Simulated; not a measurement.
def2 core potentials replace the inner electrons of Sn.

B3LYP has the VWN-RPA correlation part, as in Gaussian. 

Z-matrix (Å, degrees):
```
Sn
O 1 2.0001
Sn 2 1.9913 1 118.70
O 3 1.9944 2 104.86 1 -54.58
Sn 4 1.9947 3 118.36 2 54.80
O 5 1.9904 4 104.81 3 -54.84
O 3 1.9949 2 104.64 1 55.22
Sn 7 1.9946 3 118.30 2 -54.87
O 8 1.9922 7 104.83 3 54.82
O 8 1.9945 9 104.82 1 54.95
H 3 1.7004 2 114.20 1 -179.77
H 5 1.7004 6 114.31 1 179.79
H 8 1.7005 9 114.18 1 -179.97
C 1 2.1654 2 114.39 3 177.66
H 14 1.0998 1 105.87 2 42.49
H 14 1.1005 15 109.30 1 -112.21
C 14 1.4918 15 113.06 16 -127.04
C 17 1.3379 14 124.81 15 -11.75
H 18 1.0929 17 121.23 14 -179.26
H 18 1.0952 19 117.16 17 -179.87
H 17 1.0966 18 119.20 19 -0.89
```
Charge 0, multiplicity 1.

Problem. What HOMO, dipole moment, LUMO, HOMO–LUMO gap and total energy does B3LYP-D3(BJ)/def2-SVP run with an electronic-structure code give?

Solution. 
* **HOMO**: -7.08 eV
* **dipole moment**: 1.39 D
* **LUMO**: -2.05 eV
* **HOMO–LUMO gap**: 5.03 eV
* **total energy**: -38849.39 eV
